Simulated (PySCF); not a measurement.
Compound: C3H10Si2.
SMILES with atom numbers: `[CH3:1][SiH:2]1[CH2:3][SiH2:4][CH2:5]1` (hydrogens: H6, H7, H8 on C1; H9 on Si2; H10, H11 on C3; H12, H13 on Si4; H14, H15 on C5)

The same species was optimised twice, with GFN2-xTB and with PBE0-D3(BJ)/def2-SVP (PySCF), and the same property calculations (PySCF, gas phase) were run on both structures.

| coordinate | GFN2-xTB | PBE0-D3(BJ)/def2-SVP | change |
| --- | --- | --- | --- |
| Si4–H12 (Å) | 1.465 | 1.497 | +0.032 |
| Si4–H13 (Å) | 1.466 | 1.497 | +0.031 |
| Si2–H9 (Å) | 1.471 | 1.499 | +0.028 |
| C1–Si2 (Å) | 1.897 | 1.876 | -0.021 |
| C1–H6 (Å) | 1.085 | 1.101 | +0.016 |
| C1–H7 (Å) | 1.085 | 1.101 | +0.016 |
| C1–H8 (Å) | 1.086 | 1.101 | +0.015 |
| C3–H11 (Å) | 1.087 | 1.101 | +0.014 |
| C5–H15 (Å) | 1.087 | 1.101 | +0.014 |
| C3–H10 (Å) | 1.087 | 1.101 | +0.014 |
| C5–H14 (Å) | 1.087 | 1.101 | +0.014 |
| C3–Si4 (Å) | 1.918 | 1.904 | -0.014 |
| Si4–C5 (Å) | 1.918 | 1.904 | -0.014 |
| Si2–C5 (Å) | 1.922 | 1.909 | -0.013 |
| Si2–C3 (Å) | 1.922 | 1.908 | -0.014 |
| C3–Si4–C5 (°) | 87.9 | 92.2 | +4.3 |
| Si2–C3–Si4 (°) | 92.2 | 87.9 | -4.3 |
| Si2–C5–Si4 (°) | 92.2 | 87.9 | -4.3 |
| C3–Si2–C5 (°) | 87.7 | 91.9 | +4.2 |
| C3–Si2–H9 (°) | 114.8 | 113.1 | -1.7 |
| C5–Si2–H9 (°) | 114.8 | 113.1 | -1.7 |
| H14–C5–H15 (°) | 106.4 | 108.1 | +1.7 |
| H10–C3–H11 (°) | 106.4 | 108.1 | +1.7 |

Rotational constants: A = 5608, B = 2053, C = 1832 MHz (GFN2-xTB) against A = 5469, B = 2171, C = 1895 MHz (PBE0-D3(BJ)/def2-SVP). Point groups within 0.08 Å: Cs and Cs. Atoms that the bonding makes alike are paired by their places after alignment.

On the GFN2-xTB structure: isotropic polarisability (au) 86.7 [CAM-B3LYP/def2-SVPD]; HOMO (eV) -8.96 [CAM-B3LYP/def2-SVPD]; LUMO (eV) 1.02 [CAM-B3LYP/def2-SVPD]; dipole (D) 0.59 [CAM-B3LYP/def2-SVPD]; HOMO (eV) -7.69 [PBE0/pcSseg-1]; LUMO (eV) 0.31 [PBE0/pcSseg-1]; dipole (D) 0.58 [PBE0/pcSseg-1]; GIAO shielding of C1 (ppm) 186.8 [PBE0/pcSseg-1]; GIAO shielding of Si2 (ppm) 353.8 [PBE0/pcSseg-1]; GIAO shielding of C3/C5 (mean) (ppm) 188.2 [PBE0/pcSseg-1]; GIAO shielding of Si4 (ppm) 387.0 [PBE0/pcSseg-1]; C1s of C1 (eV) 289.97 [delta-SCF UKS SCAN, pcX-2 on the ionised atom, pcseg-1 elsewhere, spin-free X2C]; Si1s of Si2 (eV) 1845.94 [delta-SCF UKS SCAN, pcX-2 on the ionised atom, pcseg-1 elsewhere, spin-free X2C]; Si2p of Si2 (eV) 106.35 [delta-SCF UKS SCAN, pcX-2 on the ionised atom, pcseg-1 elsewhere, spin-free X2C]; C1s of C3 (eV) 289.15 [delta-SCF UKS SCAN, pcX-2 on the ionised atom, pcseg-1 elsewhere, spin-free X2C]; Si1s of Si4 (eV) 1845.99 [delta-SCF UKS SCAN, pcX-2 on the ionised atom, pcseg-1 elsewhere, spin-free X2C]; Si2p of Si4 (eV) 106.43 [delta-SCF UKS SCAN, pcX-2 on the ionised atom, pcseg-1 elsewhere, spin-free X2C].

Question: What do these properties become on the PBE0-D3(BJ)/def2-SVP structure?

Answer: 
| property | level | on GFN2-xTB | on PBE0-D3(BJ)/def2-SVP | change |
| --- | --- | --- | --- | --- |
| isotropic polarisability (au) | CAM-B3LYP/def2-SVPD | 86.7 | 87.3 | +0.6 |
| HOMO (eV) | CAM-B3LYP/def2-SVPD | -8.96 | -8.77 | +0.19 |
| LUMO (eV) | CAM-B3LYP/def2-SVPD | 1.02 | 1.17 | +0.15 |
| dipole (D) | CAM-B3LYP/def2-SVPD | 0.59 | 0.72 | +0.13 |
| energy, GFN2-xTB geometry as zero (kcal/mol) | CAM-B3LYP/def2-SVPD | 0.0 | -2.6 | -2.6 |
| HOMO (eV) | PBE0/pcSseg-1 | -7.69 | -7.50 | +0.19 |
| LUMO (eV) | PBE0/pcSseg-1 | 0.31 | 0.51 | +0.20 |
| dipole (D) | PBE0/pcSseg-1 | 0.58 | 0.72 | +0.14 |
| energy, GFN2-xTB geometry as zero (kcal/mol) | PBE0/pcSseg-1 | 0.0 | -2.8 | -2.8 |
| GIAO shielding of C1 (ppm) | PBE0/pcSseg-1 | 186.8 | 183.7 | -3.1 |
| GIAO shielding of Si2 (ppm) | PBE0/pcSseg-1 | 353.8 | 353.8 | 0.0 |
| GIAO shielding of C3/C5 (mean) (ppm) | PBE0/pcSseg-1 | 188.2 | 190.6 | +2.4 |
| GIAO shielding of Si4 (ppm) | PBE0/pcSseg-1 | 387.0 | 385.3 | -1.7 |
| C1s of C1 (eV) | delta-SCF UKS SCAN, pcX-2 on the ionised atom, pcseg-1 elsewhere, spin-free X2C | 289.97 | 290.09 | +0.12 |
| Si1s of Si2 (eV) | delta-SCF UKS SCAN, pcX-2 on the ionised atom, pcseg-1 elsewhere, spin-free X2C | 1845.94 | 1845.99 | +0.05 |
| Si2p of Si2 (eV) | delta-SCF UKS SCAN, pcX-2 on the ionised atom, pcseg-1 elsewhere, spin-free X2C | 106.35 | 106.39 | +0.04 |
| C1s of C3 (eV) | delta-SCF UKS SCAN, pcX-2 on the ionised atom, pcseg-1 elsewhere, spin-free X2C | 289.15 | 289.31 | +0.16 |
| Si1s of Si4 (eV) | delta-SCF UKS SCAN, pcX-2 on the ionised atom, pcseg-1 elsewhere, spin-free X2C | 1845.99 | 1846.12 | +0.13 |
| Si2p of Si4 (eV) | delta-SCF UKS SCAN, pcX-2 on the ionised atom, pcseg-1 elsewhere, spin-free X2C | 106.43 | 106.51 | +0.08 |

The heavy atoms differ by 0.051 Å rms after alignment. Among all bonds Si4–H12 and Si4–H13 change most and about equally (+0.031 to +0.032 Å). Changes are differences of the printed values. Neither structure is proved a minimum here.

Timing: 7 timed runs behind this (inputs of 15 atoms) took 15 to 79 s of wall time each (median 31 s), on one thread of Arm Neoverse V1 (where recorded). For example: PBE0/pcSseg-1 NMR shielding (2 runs), 15 to 23 s each; PBE0-D3(BJ)/def2-SVP geometry optimisation, 31 s; TDDFT CAM-B3LYP/def2-SVPD (2 runs), 26 to 79 s each. Each time covers all that its run computed. Some hosts were shared with other jobs, which can slow a run.
